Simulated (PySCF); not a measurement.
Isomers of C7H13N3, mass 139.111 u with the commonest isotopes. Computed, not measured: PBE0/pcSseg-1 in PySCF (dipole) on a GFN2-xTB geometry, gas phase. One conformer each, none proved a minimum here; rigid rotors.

Task: Order these by rotational constant A, largest first.
A. `[CH3:1][CH2:2][n:3]1[n:4][cH:5][c:6]([CH:7]([CH3:8])[CH3:9])[n:10]1` with C1–C2–N3–N4 89°, C5–C6–C7–C8 62°
B. `[CH3:1][c:2]1[c:3]([CH:4]([CH3:5])[CH3:6])[n:7][n:8][n:9]1[CH3:10]` with C2–C3–C4–C5 127°
C. `Cn1nncc1C(C)(C)C`
D. `Cc1[nH]nnc1C(C)(C)C`

Result: A (3243 MHz), B (2489 MHz), C (2102 MHz), D (2020 MHz).

Task: Order these by dipole moment, largest first.
A. `Cn1cnnc1C(C)(C)C`
B. `c1(C)n(cnn1)C(C)(C)C`
C. `Cc1[nH]nnc1C(C)(C)C`
D. `Cn1nncc1C(C)(C)C`
E. `[CH3:1][c:2]1[c:3]([CH:4]([CH3:5])[CH3:6])[n:7][n:8][n:9]1[CH3:10]` with C2–C3–C4–C5 127°
F. `[CH3:1][CH2:2][C:3]([CH3:4])([CH3:5])[n:6]1[n:7][cH:8][cH:9][n:10]1` with C1–C2–C3–C4 179°, C2–C3–N6–N7 64°

Result: B (6.55 D), A (5.87 D), D (5.11 D), E (4.77 D), C (4.59 D), F (0.56 D).

Task: Order these by rotational constant B, smallest first.
A. `[CH3:1][CH2:2][C:3]([CH3:4])([CH3:5])[n:6]1[n:7][cH:8][cH:9][n:10]1` with C1–C2–C3–C4 179°, C2–C3–N6–N7 64°
B. `Cn1cnnc1C(C)(C)C`
C. `[CH3:1][c:2]1[c:3]([CH:4]([CH3:5])[CH3:6])[n:7][n:8][n:9]1[CH3:10]` with C2–C3–C4–C5 127°
D. `[CH3:1][CH2:2][n:3]1[n:4][cH:5][c:6]([CH:7]([CH3:8])[CH3:9])[n:10]1` with C1–C2–N3–N4 89°, C5–C6–C7–C8 62°
E. `Cn1nncc1C(C)(C)C`

Result: D (713.5 MHz), C (922.0 MHz), A (1128 MHz), E (1173 MHz), B (1213 MHz).

```tsv
SMILES	point group	Ia (u·Å²)	Ib (u·Å²)	Ic (u·Å²)	κ	μa (D)	μb (D)	μc (D)
Cn1nncc1C(C)(C)C	C1	240.42	430.85	557.14	-0.56	4.46	2.50	0.02
CCC(C)(C)n1nccn1	C1	244.54	447.96	478.90	-0.86	0.56	0.01	0.03
Cc1[nH]nnc1C(C)(C)C	C1	250.18	430.12	566.54	-0.50	0.89	4.51	0.01
Cn1cnnc1C(C)(C)C	C1	245.07	416.79	547.62	-0.49	1.18	5.75	0.05
CCn1ncc(C(C)C)n1	C1	155.82	708.26	730.53	-0.98	0.15	0.40	0.16
Cc1nncn1C(C)(C)C	C1	244.93	415.19	545.17	-0.49	6.36	1.59	0.06
Cc1c(C(C)C)nnn1C	near Cs	203.01	548.13	638.98	-0.85	2.25	4.20	0.20
```

Run times: 7 timed runs behind this (PBE0/pcSseg-1 NMR shielding; inputs of 23 atoms) needed 42 to 65 s of wall time each (median 53 s), on one thread of various AMD EPYC and Arm Neoverse processors (where recorded). Some hosts were shared, so the times are rough.
